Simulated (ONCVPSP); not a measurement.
Plane-wave convergence, ONCV potential for W

tungsten (W), optimised norm-conserving Vanderbilt (ONCV), made with ONCVPSP 4.0.1 (PBE, fully relativistic). Core [Xe] 4f14, reference 5d4 6s2. Waves: 6s: rc 2.55 bohr, ncon 4, nbas 7, qcut 2.2 1/bohr, 2 projectors, debl 3.1 Ha; p scattering state at 0.21 Ha: rc 2.45 bohr, ncon 4, nbas 8, qcut 3 1/bohr, 2 projectors, debl 3.9 Ha; 5d: rc 2.00 bohr, ncon 5, nbas 9, qcut 7.1 1/bohr, 2 projectors, debl 1.9 Ha. Local part: polynomial inside 1.25 bohr (lpopt 5, dvloc0 2 Ha). Core correction: Teter function, fcfact 3.5, rcfact 1.55.

Open shells are filled in proportion to 2j + 1.

For each optimised wave give the share of its norm inside rc, the residual kinetic energy above qcut (Ha) and the cutoffs (Ha) for errors of 10, 1, 0.1 and 0.01 mHa per electron.

| wave | norm inside rc | residual KE | 10 mHa | 1 mHa | 0.1 mHa | 0.01 mHa |
| --- | --- | --- | --- | --- | --- | --- |
| 6s | 0.317 | 5.0e-03 | 2.0 | 6.0 | 15.2 | 18.4 |
| s projector 2 | 0.117 | 3.6e-01 | 9.3 | 20.4 | 24.5 | 27.0 |
| p projector 1 j=3/2 | 0.067 | 1.7e-03 | 0.9 | 9.7 | 32.3 | 40.8 |
| p projector 2 j=3/2 | 0.116 | 1.7e-01 | 37.1 | 46.2 | 60.1 | 92.7 |
| p projector 1 j=1/2 | 0.123 | 7.1e-04 | 0.8 | 2.9 | 30.1 | 36.8 |
| p projector 2 j=1/2 | 0.127 | 1.5e-01 | 12.3 | 41.1 | 48.8 | 73.6 |
| 5d j=5/2 | 0.542 | 3.9e-07 | 10.6 | 14.2 | 17.2 | 19.7 |
| d projector 2 j=5/2 | 0.108 | 5.7e-07 | 11.2 | 14.8 | 17.8 | 20.1 |
| 5d j=3/2 | 0.582 | 2.5e-07 | 11.3 | 15.1 | 18.2 | 21.0 |
| d projector 2 j=3/2 | 0.108 | 2.8e-07 | 11.7 | 15.5 | 18.6 | 21.4 |

The occupied waves need 15 Ha and 18 Ha for 1 and 0.1 mHa. The cutoffs count occupied waves only; projector 2 of the p channel, the hardest unoccupied one, needs 46 Ha at the loose tolerance. Note: ghosts flagged at negative energy: s at -67.8 eV; GHOST(+) flagged for p3/2 at 35.1 eV, p1/2 at 37.0 eV, s at 122.6 eV. A true bound ghost makes a file unfit for plane-wave use. Its largest configuration-test error is -473 meV.

The ONCVPSP run behind this took 7.2 s on one thread (processor not recorded).
